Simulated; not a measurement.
Effect of the nuclear size on neutral fermium, [Rn] 5f12 7s2. Method: Dirac Kohn-Sham, BLYP, spin-unpolarised, spherical densities, finite nucleus; open shells are shared between the two j in proportion to 2j + 1; Fermi nuclear charge, rms radius 5.89 fm; computed with a radial shooting solver on a logarithmic mesh with Libxc functionals. The rms radius is varied about that value; shifts are against it.

rms radius (fm)  total energy shift (eV)  density at nucleus (e/bohr^3)  1s1/2 shift (meV)  2s1/2 shift (meV)  6s1/2 shift (meV)  6p1/2 shift (meV)  7s1/2 shift (meV)  5f7/2 shift (meV)  7p1/2 (empty) shift (meV)
4.8023                              -274                      1.402e+07            -103000             -19000              -64.5             -0.643              -2.75               8.91                       1.56
5.3202                              -145                      1.306e+07             -54600             -10100              -34.1             -0.348              -1.46               4.72                      0.827
5.8852                                 0                      1.218e+07              0.000              0.000              0.000              0.000              0.000              0.000                      0.000
6.3148                               113                       1.16e+07              42700               7860               26.6              0.283               1.14              -3.69                     -0.645
6.9092                               274                       1.09e+07             103000              19000               64.4              0.701               2.74              -8.91                      -1.56

Slopes of the eigenvalues against <r^2> in GHz/fm^2, as finite differences over the two radii next to the reference (eigenvalue slopes, not the field-shift constants of lines): 1s1/2 2030000, 2s1/2 375000, 6s1/2 1270, 6p1/2 13.2, 7s1/2 54.1, 5f7/2 -176, 7p1/2 (empty) -30.8.

Time and hardware: 5 timed runs behind this needed 0.3 s of wall time each, on one thread (processor not recorded).
